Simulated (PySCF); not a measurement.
```xyz
5

B     -0.8227     0.3379     0.0857
Ge     0.7037    -0.8898     0.6342
Cl     2.5008    -0.7395    -0.5992
H     -0.5725     1.0137    -0.8566
H     -1.8094     0.2776     0.7359
```

Charge 0, multiplicity 3.

Give the Mulliken and meta-Löwdin atomic charges from B3LYP-D3(BJ)/def2-TZVP run with PySCF 2.14.0.


```json
[
 {"atom": "B1", "Mulliken (e)": "-0.09", "meta-Löwdin (e)": "-0.27"},
 {"atom": "Ge2", "Mulliken (e)": "0.30", "meta-Löwdin (e)": "0.43"},
 {"atom": "Cl3", "Mulliken (e)": "-0.28", "meta-Löwdin (e)": "-0.26"},
 {"atom": "H4", "Mulliken (e)": "0.04", "meta-Löwdin (e)": "0.05"},
 {"atom": "H5", "Mulliken (e)": "0.03", "meta-Löwdin (e)": "0.05"}
]
```
